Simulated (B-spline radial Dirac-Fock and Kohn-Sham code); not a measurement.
**No⁹⁷⁺: eigenvalues, ΔSCF and the reference**

System: the No⁹⁷⁺ ion in the configuration [He] 2s2 2p1.

The density-functional columns are spherical, spin-unpolarised Dirac-Kohn-Sham results without Breit or QED terms: −ε is minus the orbital energy of the initial state and ΔSCF the difference of two total energies. The reference in the last column comes from Dirac-Fock energy differences between relaxed states, corrected for Breit and QED terms. All numbers are from an atomic code on a B-spline grid, in eV; a selection of levels is shown. The Kohn-Sham columns are given as differences from the reference. For the 1s level of heavy atoms much of the gap between ΔSCF and the reference is the Breit and QED part, -923.1 eV here; for other levels the error of the functional can be larger.

| level | LDA −ε − DF | LDA ΔSCF − DF | Dirac-Fock |
| --- | --- | --- | --- |
| K | -60.8 | +954.6 | 163710.0 |
| L1 | -92.3 | +155.9 | 41565.4 |
| L2,3 | -203.5 | +60.2 | 36602.2 |

Values without a named source are computed, but for edge energies of neutral atoms, which are taken from tables.
